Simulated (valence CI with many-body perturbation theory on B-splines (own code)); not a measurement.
# E1 line list for No⁹⁶⁺

Computed by valence CI with perturbative core correlation (CI+MBPT): four valence electrons over a frozen Dirac-Fock core [He], a basis of 11 s, 11 p, 10 d, 8 f, 5 g, 2 h functions for each j, with the one-electron correlation potential Σ1, the two-electron term Σ2, the three-electron term Σ3, Breit, model QED; selected CI, second order for the rest, scaled by the run's own slope (own B-spline code, finite nucleus).

The last digits are not significant, and no measured levels were compared; by estimate large intervals hold to a few tenths of a per cent, small ones and those within an open d or f shell to about a per cent. Among the levels kept, up to 1000 cm⁻¹ of a level comes from second order outside the variational space, and about a tenth of that is noise between levels of different J, which matters for small intervals.

Lines 201 to 250 of 576 in falling wavelength, among levels below 280440 × 10³ cm⁻¹, chosen from the strongest by gf and those to the six lowest levels. Wavelengths and rates use the calculated energies. Electric multipoles are in the length gauge with retardation, E1 and E2 with the static RPA response of the core. Weak lines are less certain than strong ones. Lines between different terms over intervals too small for the method are left out, as are lines whose strength nearly cancels. The highest levels of a list are the least certain.

Levels are named by their leading jj configuration (3d3/2^4 stands for four electrons in 3d with j = 3/2), which in mixed levels can hold well under half, so a name can repeat and another be missing. Letters in brackets count levels of one name in rising energy.

```csv
λ vac (Å),Upper,Lower,A (s⁻¹),log gf,Branch %
1.969,(2s 2p1/2^2 4f5/2) J=2,(2s 2p1/2^2 3d5/2) J=2,6.72e+13,-0.71,5.1
1.965,(2s^2 2p3/2^2) J=2,(2s 2p1/2^2 2p3/2) J=2,1.41e+12,-2.39,26.2
1.963,(2s^2 2p1/2 4f5/2) J=2,(2s^2 2p1/2 3d5/2) J=2,6.68e+13,-0.71,5.1
1.963,(2s^2 2p1/2 4f5/2) J=3,(2s^2 2p1/2 3d5/2) J=3,7.33e+13,-0.53,5.8
1.963,(2s 2p1/2^2 4f5/2) J=3,(2s 2p1/2^2 3d5/2) J=3,7.50e+13,-0.52,5.9
1.943,(2s^2 2p3/2 3d5/2) J=3,(2s 2p1/2^2 3d5/2) J=2,1.60e+14,-0.20,2.0
1.942,(2s 2p1/2^2 4f7/2) J=3,(2s 2p1/2^2 3d5/2) J=2,9.86e+14,0.59,38.0
1.937,(2s^2 2p1/2 4f7/2) J=3,(2s^2 2p1/2 3d5/2) J=2,1.07e+15,0.62,86.0
1.936,(2s^2 2p1/2 4f7/2) J=4,(2s^2 2p1/2 3d5/2) J=3,1.19e+15,0.78,95.4
1.936,(2s^2 2p1/2 4f7/2) J=3,(2s^2 2p1/2 3d5/2) J=3,5.72e+13,-0.65,4.6
1.936,(2s^2 2p3/2 3d5/2) J=3,(2s 2p1/2^2 3d5/2) J=3,1.71e+13,-1.17,0.2
1.936,(2s 2p1/2^2 4f7/2) J=4,(2s 2p1/2^2 3d5/2) J=3,1.20e+15,0.78,95.7
1.935,(2s 2p1/2^2 4f7/2) J=3,(2s 2p1/2^2 3d5/2) J=3,4.42e+13,-0.76,1.7
1.916,(2s^2 2p1/2 4f7/2) J=3,(2s 2p1/2^2 3p3/2) J=2,6.13e+13,-0.63,4.9
1.866,(2s 2p1/2^2 4d3/2) J=1,(2s 2p1/2^2 3p3/2) J=1,9.32e+13,-0.84,11.3
1.861,(2s 2p1/2^2 4d3/2) J=2,(2s 2p1/2^2 3p3/2) J=2,9.83e+13,-0.59,11.4
1.861,(2s^2 2p1/2 4d3/2) J=2,(2s^2 2p1/2 3p3/2) J=2,9.97e+13,-0.59,12.1
1.859,(2s^2 2p1/2 4d3/2) J=1,(2s^2 2p1/2 3p3/2) J=1,9.20e+13,-0.85,2.4
1.836,(2s^2 2p1/2 4f5/2) J=2,(2s^2 2p1/2 3d3/2) J=1,1.03e+15,0.42,79.0
1.833,(2s 2p1/2^2 4f5/2) J=3,(2s 2p1/2^2 3d3/2) J=2,1.17e+15,0.61,91.3
1.833,(2s 2p1/2^2 4f5/2) J=2,(2s 2p1/2^2 3d3/2) J=2,1.31e+14,-0.48,10.0
1.832,(2s 2p1/2^2 4f5/2) J=2,(2s 2p1/2^2 3d3/2) J=1,1.08e+15,0.43,82.2
1.829,(2s^2 2p1/2 4f5/2) J=3,(2s^2 2p1/2 3d3/2) J=2,1.16e+15,0.61,91.8
1.829,(2s^2 2p1/2 4f5/2) J=2,(2s^2 2p1/2 3d3/2) J=2,1.15e+14,-0.54,8.8
1.828,(2s 2p1/2^2 4d5/2) J=3,(2s^2 2p1/2 3d5/2) J=2,2.32e+13,-1.09,1.9
1.814,(2s 2p1/2 2p3/2 3d3/2) J=3 [a],(2s 2p1/2^2 3p3/2) J=2,1.05e+14,-0.44,9.6
1.812,(2s 2p1/2^2 4d5/2) J=2,(2s 2p1/2^2 3p3/2) J=1,5.27e+14,0.11,29.5
1.810,(2s 2p1/2^2 4d5/2) J=3,(2s 2p1/2^2 3p3/2) J=2,3.80e+14,0.12,31.8
1.808,(2s^2 2p1/2 4d5/2) J=2,(2s^2 2p1/2 3p3/2) J=1,5.43e+14,0.12,22.0
1.808,(2s^2 2p1/2 4d5/2) J=3,(2s^2 2p1/2 3p3/2) J=2,5.99e+14,0.31,31.4
1.808,(2s^2 2p1/2 4d5/2) J=2,(2s^2 2p1/2 3p3/2) J=2,6.10e+13,-0.83,2.5
1.807,(2s 2p1/2^2 4d5/2) J=2,(2s 2p1/2^2 3p3/2) J=2,5.31e+13,-0.89,3.0
1.801,(2s 2p1/2 2p3/2 3d3/2) J=3 [b],(2s 2p1/2^2 3p3/2) J=2,9.01e+13,-0.51,1.0
1.717,(2s 2p1/2 2p3/2^2) J=2 [a],(2s^2 2p1/2 2p3/2) J=2,1.38e+12,-2.52,1.4
1.714,(2s 2p1/2 2p3/2^2) J=2 [a],(2s^2 2p1/2 2p3/2) J=1,9.56e+13,-0.68,96.2
1.707,(2s 2p1/2 2p3/2^2) J=3,(2s^2 2p1/2 2p3/2) J=2,9.30e+13,-0.55,99.5
1.692,(2p1/2^2 2p3/2^2) J=2,(2s 2p1/2^2 2p3/2) J=1,2.83e+14,-0.22,48.6
1.690,(2s 2p3/2^3) J=2,(2s^2 2p3/2^2) J=2,2.92e+14,-0.20,98.1
1.690,(2p1/2 2p3/2^3) J=1,(2s 2p1/2 2p3/2^2) J=1 [b],1.02e+14,-0.88,11.4
1.689,(2s 2p1/2 2p3/2 3d5/2) J=1 [b],(2s 2p1/2^2 3p3/2) J=1,6.93e+13,-1.05,1.5
1.688,(2p1/2 2p3/2^3) J=1,(2s 2p1/2 2p3/2^2) J=2 [b],8.06e+13,-0.99,9.0
1.688,(2p1/2 2p3/2^3) J=1,(2s 2p1/2 2p3/2^2) J=1 [a],4.33e+14,-0.26,48.4
1.687,(2p1/2 2p3/2^3) J=2,(2s 2p1/2 2p3/2^2) J=1 [b],1.13e+14,-0.62,12.8
1.685,(2p1/2 2p3/2^3) J=2,(2s 2p1/2 2p3/2^2) J=2 [b],5.37e+14,0.06,60.7
1.685,(2p1/2^2 2p3/2 3s) J=1,(2s 2p1/2^2 3s) J=0,2.05e+14,-0.58,11.2
1.685,(2p1/2 2p3/2^3) J=2,(2s 2p1/2 2p3/2^2) J=1 [a],8.41e+13,-0.75,9.5
1.682,(2s 2p3/2^3) J=1,(2s^2 2p3/2^2) J=0,1.92e+14,-0.61,26.9
1.682,(2s 2p1/2 2p3/2 3p3/2) J=3 [c],(2s^2 2p1/2 3p3/2) J=2,3.69e+14,0.04,32.0
1.681,(2s 2p1/2 2p3/2 3p3/2) J=2 [c],(2s^2 2p1/2 3p3/2) J=1,3.65e+14,-0.11,28.1
1.681,(2s 2p1/2 2p3/2 3d3/2) J=1 [c],(2s^2 2p1/2 3d3/2) J=1,7.32e+13,-1.03,2.5
```

Problem. How does gf follow from A for the line at 1.965 Å?

Solution. gf = 1.4992 × (2J+1)_upper × A / σ², with σ = 50881541 cm⁻¹ and 2J+1 = 5: gf = 0.00409.

Run time: the run behind this took 1.7 min on one thread of Arm Neoverse V1. The host was shared with other jobs, which can slow a run.
